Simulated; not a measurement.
The numbers below are computed, except where a source is named.
Question: All-electron atom: the americium ion Am21+ in [Xe] 4f14 5d6. Level of theory: Dirac Kohn-Sham, exchange-only PBE, spin-unpolarised, spherical densities, finite nucleus; open shells fill j = l - 1/2 first; Fermi nuclear charge, rms radius 5.9048 fm (a radial shooting solver on a logarithmic mesh with Libxc functionals). Some entries of the table are withheld. Estimate them.

| orbital | occ. | eigenvalue (eV) | <r> (bohr) | <r^2> (bohr^2) |
|---|---|---|---|---|
| 1s1/2 | 2 | -125554.7 | 0.01302 | 0.0002391 |
| 2s1/2 | 2 | -24123.98 | 0.05379 | 0.003502 |
| 2p1/2 | 2 | (1) | (2) | 0.002392 |
| 2p3/2 | 4 | (3) | (4) | 0.003552 |
| 3s1/2 | 2 | -6501.143 | 0.1402 | 0.02266 |
| 3p1/2 | 2 | -6134.852 | 0.1314 | (5) |
| 3p3/2 | 4 | -5089.619 | 0.1504 | (6) |
| 3d3/2 | 4 | -4505.576 | 0.1294 | 0.01966 |
| 3d5/2 | 6 | -4297.233 | 0.1350 | 0.02127 |
| 4s1/2 | 2 | -2025.272 | 0.3032 | 0.1039 |
| 4p1/2 | 2 | -1857.185 | 0.3006 | 0.1030 |
| 4p3/2 | 4 | -1578.406 | 0.3375 | 0.1293 |
| 4d3/2 | 4 | (7) | 0.3323 | 0.1272 |
| 4d5/2 | 6 | (8) | 0.3431 | 0.1353 |
| 4f5/2 | 6 | -905.9737 | 0.3276 | 0.1249 |
| 4f7/2 | 8 | -892.1711 | 0.3327 | 0.1286 |
| 5s1/2 | 2 | -789.4246 | 0.6091 | 0.4138 |
| 5p1/2 | 2 | -720.1520 | (9) | 0.4381 |
| 5p3/2 | 4 | -644.1671 | (10) | 0.5320 |
| 5d3/2 | 4 | (11) | 0.7338 | 0.6055 |
| 5d5/2 | 2 | (12) | 0.7520 | 0.6354 |

Answer: 
(1) 2p1/2 eigenvalue (eV): -23333.83
(2) 2p1/2 <r> (bohr): 0.04333
(3) 2p3/2 eigenvalue (eV): -18839.27
(4) 2p3/2 <r> (bohr): 0.05397
(5) 3p1/2 <r^2> (bohr^2): 0.02026
(6) 3p3/2 <r^2> (bohr^2): 0.02632
(7) 4d3/2 eigenvalue (eV): -1309.918
(8) 4d5/2 eigenvalue (eV): -1258.928
(9) 5p1/2 <r> (bohr): 0.6256
(10) 5p3/2 <r> (bohr): 0.6901
(11) 5d3/2 eigenvalue (eV): -537.9827
(12) 5d5/2 eigenvalue (eV): -525.0603

Cost: the calculation behind this took 0.16 s (wall time) on one thread (processor not recorded).
